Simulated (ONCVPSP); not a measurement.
## Building the ONCV potential for Ar (Z = 18) (PW91, scalar-relativistic).

The input file (ONCVPSP 4.0.1):

```
# ATOM AND REFERENCE CONFIGURATION
# atsym  z   nc   nv     iexc    psfile
  Ar 18.00    3    2  -109134      upf
#
#   n    l    f
    1    0    2.00
    2    0    2.00
    2    1    6.00
    3    0    2.00
    3    1    4.00
#
# PSEUDOPOTENTIAL AND OPTIMIZATION
# lmax
    1
#
#   l,   rc,      ep,       ncon, nbas, qcut
    0    1.20    0.00    4    8    4.20
    1    1.30    0.00    5   10    7.20
#
# LOCAL POTENTIAL
# lloc, lpopt,  rc(5),   dvloc0
    0    5    1.20    0.00
#
# VANDERBILT-KLEINMAN-BYLANDER PROJECTORs
# l, nproj, debl
    0    0    0.70
    1    1    2.80
#
# MODEL CORE CHARGE
# icmod, fcfact, rcfact
    3    5.75    1.55
#
# LOG DERIVATIVE ANALYSIS
# epsh1, epsh2, depsh
   -3.00    5.00    0.02
#
# OUTPUT GRID
# rlmax, drl
    6.00    0.01
#
# TEST CONFIGURATIONS
# ncnf
    4
# nvcnf
#   n    l    f
    2
    3    0    2.00
    3    1    6.00
#
    2
    3    0    2.00
    3    1    5.00
#
    2
    3    0    2.00
    3    1    3.00
#
    2
    3    0    2.00
    3    1    5.50
#
```

Command:

```bash
oncvpsp.x < Ar.dat > Ar.out
```

The program printed (shortened: citation, most of the input echo, consistency checks and plot data are left out):

```
ONCVPSP  (Optimized Norm-Conservinng Vanderbilt PSeudopotential)
scalar-relativistic version 4.0.1

#   n    l    f        energy (Ha)
    1    0    2.00    -1.1584701E+02
    2    0    2.00    -1.2022236E+01
    2    1    6.00    -9.5647847E+00
    3    0    2.00    -1.8599906E+00
    3    1    4.00    -1.3044927E+00

Reference configufation results
  iterations    21
  all-electron total energy (Ha)   -5.27775247D+02

Begin loop to  construct optimized pseudo wave functions
and semi-local pseudopoentials for all angular momenta

Calculating optimized projector #   1

 for l=   0

    Fraction of norm inside rc  0.434532
    Optimizing pswf for qcut=   4.21 a_B^-1,  ecut=   8.84 Ha
    Residual kinetic energy error=  4.35D-02 Ha

    Energy error per electron        Cutoff
         Ha          eV             Ha
         0.01000     0.27211       25.95
         0.00100     0.02721      105.43
         0.00010     0.00272      124.51
         0.00001     0.00027      166.82

Calculating optimized projector #   1

 for l=   1

    Fraction of norm inside rc  0.429873
    Optimizing pswf for qcut=   7.20 a_B^-1,  ecut=  25.94 Ha
    Residual kinetic energy error=  8.69D-05 Ha

    Energy error per electron        Cutoff
         Ha          eV             Ha
         0.01000     0.27211        7.20
         0.00100     0.02721       18.27
         0.00010     0.00272       25.60
         0.00001     0.00027       73.77

Construct Vanderbilt / Kleinmman-Bylander projectors

Model core correction analysis
  based on d2Exc/dn_idn_j

d2excae - all-electron derivatives

   -4.245566D-02   -3.839452D-02
   -3.839505D-02   -3.648837D-02

d2excps - pseudofunction derivatives with no core correction

   -4.537385D-02   -4.058400D-02
   -4.058500D-02   -3.862664D-02

rms 2nd derivative error    2.381056E-03

rmatch, rhocmatch    0.7559    4.1655

Teter function model core charge with specified parameters

d2excps - pseudofunction derivatives with core correction

   -3.820370D-02   -3.559762D-02
   -3.559783D-02   -3.459589D-02

rms 2nd derivative error    3.054004E-03

Pseudoatom total energy  -19.653532

Diagnostic tests using Vanderbilt-Kleinman-Bylander pseudopotentials
  1 or more projectors used as specified by nproj input data

   l    rcore       rmatch      e in        delta e   norm test  slope test

   0   1.2052942   1.2418896  -1.8599906  -0.0000158   0.9999995   1.0000567

   1   1.3027673   1.3423221  -1.3044927  -0.0000060   1.0000014   1.0000451

 Testing for bound ghosts
   n   l    E NL Schr. Eq   E Basis Diag.   E Cutoff

   2   1       -1.304499       -1.298364    232.02

 Testing for highly-localized positive-energy ghosts
       l    <radius>/rc     E Basis Diag.   E Cutoff

Test configuration 0

   n   l     f        eae           eps        diff
   1   0  2.0000 -115.84701452
   2   0  2.0000  -12.02223605
   2   1  6.0000   -9.56478470
   3   0  2.0000   -1.85999055   -1.86000634   -1.58D-05
   3   1  4.0000   -1.30449270   -1.30449867   -5.97D-06

    Total energies and differences
      AE_ref= -5.27775247D+02  AE_tst= -5.27775247D+02  dif=  0.00D+00
      PS_ref= -1.96535321D+01  PS_tst= -1.96535321D+01  dif= -1.07D-14
      PSP excitation error=  1.07D-14

Test configuration 1

   n   l     f        eae           eps        diff
   1   0  2.0000 -114.71139905
   2   0  2.0000  -10.91820615
   2   1  6.0000   -8.45700927
   3   0  2.0000   -0.89431744   -0.89510522   -7.88D-04
   3   1  6.0000   -0.37954023   -0.38040775   -8.68D-04

    Total energies and differences
      AE_ref= -5.27775247D+02  AE_tst= -5.29423367D+02  dif= -1.65D+00
      PS_ref= -1.96535321D+01  PS_tst= -2.13031193D+01  dif= -1.65D+00
      PSP excitation error=  1.47D-03

Test configuration 2

   n   l     f        eae           eps        diff
   1   0  2.0000 -115.23341191
   2   0  2.0000  -11.42928069
   2   1  6.0000   -8.96940819
   3   0  2.0000   -1.35060051   -1.35124843   -6.48D-04
   3   1  5.0000   -0.81526114   -0.81602786   -7.67D-04

    Total energies and differences
      AE_ref= -5.27775247D+02  AE_tst= -5.28831008D+02  dif= -1.06D+00
      PS_ref= -1.96535321D+01  PS_tst= -2.07098318D+01  dif= -1.06D+00
      PSP excitation error=  5.39D-04

Test configuration 3

   n   l     f        eae           eps        diff
   1   0  2.0000 -116.54409924
   2   0  2.0000  -12.68754028
   2   1  6.0000  -10.23375897
   3   0  2.0000   -2.41283155   -2.41186900    9.63D-04
   3   1  3.0000   -1.83838139   -1.83696251    1.42D-03

    Total energies and differences
      AE_ref= -5.27775247D+02  AE_tst= -5.26207391D+02  dif=  1.57D+00
      PS_ref= -1.96535321D+01  PS_tst= -1.80862010D+01  dif=  1.57D+00
      PSP excitation error=  5.26D-04

Test configuration 4

   n   l     f        eae           eps        diff
   1   0  2.0000 -114.96020353
   2   0  2.0000  -11.16265513
   2   1  6.0000   -8.70199379
   3   0  2.0000   -1.11496759   -1.11574867   -7.81D-04
   3   1  5.5000   -0.58993637   -0.59082953   -8.93D-04

    Total energies and differences
      AE_ref= -5.27775247D+02  AE_tst= -5.29181690D+02  dif= -1.41D+00
      PS_ref= -1.96535321D+01  PS_tst= -2.10609702D+01  dif= -1.41D+00
      PSP excitation error=  9.96D-04
```

The run took about 1.6 s on one core of a shared server CPU.
